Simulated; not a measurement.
Reaction (substitution at a C–Al bond): `C#[C][Al]([F])[F]` + `CCO` → `C#COCC` + `[F][AlH][F]`

Calculated with an electronic-structure code (gas phase, PBE0-D4/def2-TZVP geometries, no zero-point term in ΔE). CCSD(T)/CBS is the MP2 limit (def2-TZVPP, def2-QZVPP) plus CCSD(T) − MP2 in def2-TZVPP, frozen cores. This one scheme is used for every species. Functionals use def2-TZVPP. B3LYP here is the variant with VWN-RPA as its local correlation; programs differ in this. One conformer a species, not always the lowest.

Problem. Is it downhill or uphill in electronic energy at CCSD(T)/CBS, and by how much? (An estimate is asked.)

Solution. The calculation gave: Uphill: ΔE = +1.46 eV.

Problem. What do these levels give: PBE-D4, B3LYP-D4, B2PLYP, PBE, r2SCAN, B3LYP, MP2/def2-TZVPP, CCSD(T)/def2-TZVPP, MP2/def2-QZVPP, SCS-MP2/def2-QZVPP, HF/CBS(def2), MP2/CBS(def2)? (Best estimate.)

Solution. The program gave: PBE-D4 1.20, B3LYP-D4 1.28, B2PLYP 1.37, PBE 1.22, r2SCAN 1.33, B3LYP 1.31, MP2/def2-TZVPP 1.46, CCSD(T)/def2-TZVPP 1.44, MP2/def2-QZVPP 1.47, SCS-MP2/def2-QZVPP 1.46, HF/CBS(def2) 1.40, MP2/CBS(def2) 1.48 eV.

Largest T1 diagnostic among the species: 0.014.

From PBE to PBE0 (25 % exact exchange), in def2-TZVPP and without D4, ΔE moves by +0.06 eV.

Wall-clock times of runs on species here (4 to 11 atoms): PBE-D4/def2-TZVPP single point (4 runs), 1.5 to 2.2 s each on 2 to 4 threads; PBE0-D4/def2-TZVP vibrational analysis (3 runs), 21 to 80 s each on 2 threads. The processor was Intel Xeon 6975P-C (where recorded). Some hosts were shared with other jobs. The program was a development build.
